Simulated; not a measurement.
Born–Oppenheimer molecular dynamics of ClF2HSi (5 atoms, charge 0, multiplicity 1). It starts from a relaxed structure.

All numbers below come from RKS PBE0-D4/cc-pVDZ.

```
ensemble        : NVT, Langevin thermostat
time step       : 0.25 fs
steps asked     : 250
set temperature : 300 K
friction        : 0.05 /fs
seed            : 851888
```

First frame:

```xyz
5
Properties=species:S:1:pos:R:3
Si -0.014 -0.025 0.029
Cl 0.011 0.018 2.071
F 1.520 0.010 -0.509
F -0.751 1.321 -0.510
H -0.703 -1.218 -0.496
```

Task: What does the run give?

Result: All steps were run.

```
steps done                                               : 250
time covered                                             : 62.5 fs
mean temperature over the second half                    : 353 K
spread of the potential energy over the second half      : 5.6 meV per atom
mean potential energy of the second half above the start : 15.9 meV per atom
```

The mean temperature of the second half is 18 % above the set value. A run of 0.062 ps of so small a system gives no equilibrium averages.

Task: What happens to the structure?

Result: The same pairs are bonded in the first frame and the last. Pairs count as bonded within 1.25 times the sum of covalent radii (0.12 Å more for H–H). The details hang on the random start.

Task: How do temperature and energy run in time?

Result: 
```json
{"time (fs)": "0.0", "T (K)": "240", "potential energy less start (eV)": "0.000"}
{"time (fs)": "3.0", "T (K)": "190", "potential energy less start (eV)": "0.037"}
{"time (fs)": "6.0", "T (K)": "154", "potential energy less start (eV)": "0.081"}
{"time (fs)": "9.0", "T (K)": "166", "potential energy less start (eV)": "0.083"}
{"time (fs)": "12.0", "T (K)": "147", "potential energy less start (eV)": "0.144"}
{"time (fs)": "15.0", "T (K)": "282", "potential energy less start (eV)": "0.074"}
{"time (fs)": "18.0", "T (K)": "355", "potential energy less start (eV)": "0.085"}
{"time (fs)": "21.0", "T (K)": "351", "potential energy less start (eV)": "0.079"}
{"time (fs)": "24.0", "T (K)": "263", "potential energy less start (eV)": "0.059"}
{"time (fs)": "27.0", "T (K)": "281", "potential energy less start (eV)": "0.070"}
{"time (fs)": "30.0", "T (K)": "233", "potential energy less start (eV)": "0.072"}
{"time (fs)": "33.0", "T (K)": "252", "potential energy less start (eV)": "0.058"}
{"time (fs)": "36.0", "T (K)": "234", "potential energy less start (eV)": "0.057"}
{"time (fs)": "39.0", "T (K)": "329", "potential energy less start (eV)": "0.067"}
{"time (fs)": "42.0", "T (K)": "288", "potential energy less start (eV)": "0.091"}
{"time (fs)": "45.0", "T (K)": "142", "potential energy less start (eV)": "0.123"}
{"time (fs)": "48.0", "T (K)": "162", "potential energy less start (eV)": "0.117"}
{"time (fs)": "51.0", "T (K)": "362", "potential energy less start (eV)": "0.113"}
{"time (fs)": "54.0", "T (K)": "504", "potential energy less start (eV)": "0.039"}
{"time (fs)": "57.0", "T (K)": "562", "potential energy less start (eV)": "0.067"}
{"time (fs)": "60.0", "T (K)": "680", "potential energy less start (eV)": "0.061"}
```

The run took 9.5 min on 1 thread of Arm Neoverse V1, with other jobs on the host, peak memory 0.13 GiB.
